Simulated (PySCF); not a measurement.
## A survey of 29Si NMR shifts

Method: geometry from GFN2-xTB, shieldings: GIAO PBE0/pcSseg-1, in PySCF 2.14 (no relativistic terms, a single conformation, gas phase, rapidly exchanging positions averaged).

Shieldings were converted by a linear fit to measured shifts: 29Si (scatter 8.9 ppm rms, 25.8 ppm with the 6 outliers that the fit left out vs TMS, solution or neat liquid). A few per cent of atoms miss by over 2 rms, more outside the fitted compound classes.

Problem. Give the 29Si shifts of `O[Si@@]1([SiH3])O[SiH2][Si@@H]1[SiH3]`, `O=[S@@]1C=CCC[C@H]1O[SiH3]`, `[SiH3]CC[SiH2]S[SiH3]`, `N#C[SiH]1[SiH2][SiH2][SiH2][SiH2]1`, `C[S@@](=O)[C@H]1C[C@H](O[SiH3])S1`, `CN(C)[SiH2]C#C[SiH3]`.

Solution. 
```
                                                compound                                                    environment  δ (ppm)
[OH:1][Si@@:2]1([SiH3:3])[O:4][SiH2:5][Si@@H:6]1[SiH3:7]         Si2: silicon bonded to 2 O, 2 Si, in a 4-membered ring     19.9
[OH:1][Si@@:2]1([SiH3:3])[O:4][SiH2:5][Si@@H:6]1[SiH3:7]        Si5: silicon bonded to O, Si, 2 H, in a 4-membered ring    -12.8
[OH:1][Si@@:2]1([SiH3:3])[O:4][SiH2:5][Si@@H:6]1[SiH3:7]           Si6: silicon bonded to 3 Si, H, in a 4-membered ring    -56.4
[OH:1][Si@@:2]1([SiH3:3])[O:4][SiH2:5][Si@@H:6]1[SiH3:7]                                 Si3: silicon bonded to Si, 3 H   -104.4
[OH:1][Si@@:2]1([SiH3:3])[O:4][SiH2:5][Si@@H:6]1[SiH3:7]                                 Si7: silicon bonded to Si, 3 H   -104.6
                              O=[S@@]1C=CCC[C@H]1O[SiH3]                                       silicon bonded to O, 3 H    -36.3
             [SiH3:1][CH2:2][CH2:3][SiH2:4][S:5][SiH3:6]                               Si4: silicon bonded to C, S, 2 H    -24.5
             [SiH3:1][CH2:2][CH2:3][SiH2:4][S:5][SiH3:6]                                  Si6: silicon bonded to S, 3 H    -57.5
             [SiH3:1][CH2:2][CH2:3][SiH2:4][S:5][SiH3:6]                                  Si1: silicon bonded to C, 3 H    -61.2
    [N:1]#[C:2][SiH:3]1[SiH2:4][SiH2:5][SiH2:6][SiH2:7]1        Si3: silicon bonded to C, 2 Si, H, in a 5-membered ring    -88.3
    [N:1]#[C:2][SiH:3]1[SiH2:4][SiH2:5][SiH2:6][SiH2:7]1  Si4/7: silicon bonded to 2 Si, 2 H, in a 5-membered ring (×2)    -99.5
    [N:1]#[C:2][SiH:3]1[SiH2:4][SiH2:5][SiH2:6][SiH2:7]1  Si5/6: silicon bonded to 2 Si, 2 H, in a 5-membered ring (×2)   -105.4
                       C[S@@](=O)[C@H]1C[C@H](O[SiH3])S1                                       silicon bonded to O, 3 H    -40.8
        [CH3:1][N:2]([CH3:3])[SiH2:4][C:5]#[C:6][SiH3:7]                               Si4: silicon bonded to C, N, 2 H    -51.4
        [CH3:1][N:2]([CH3:3])[SiH2:4][C:5]#[C:6][SiH3:7]                                  Si7: silicon bonded to C, 3 H    -89.1
```

Problem. Order these by 29Si shift, lowest first.
A. C=C(Cl)[C@@H]1CS[SiH2]1
B. C[Si@@H](P)C#CC1CC1
C. C=C(Cl)[SiH2][C@H]1CS1
D. C=C1[Si@@H](O)[C@H](C)C[S@]1=O

Solution. B (-44.9 ppm, silicon bonded to 2 C, P, H), C (-32.8 ppm, silicon bonded to 2 C, 2 H), A (-18.0 ppm, silicon bonded to C, S, 2 H, in a 4-membered ring), D (-6.5 ppm, silicon bonded to 2 C, O, H, in a 5-membered ring).

Timing: 10 timed runs behind this (PBE0/pcSseg-1 NMR shielding; inputs of 14 to 19 atoms) needed 24 s to 2.4 min of wall time each (median 57 s), on one thread of various AMD EPYC, Arm Neoverse and Intel Xeon processors (where recorded). Some hosts were shared with other jobs, which can slow a run.
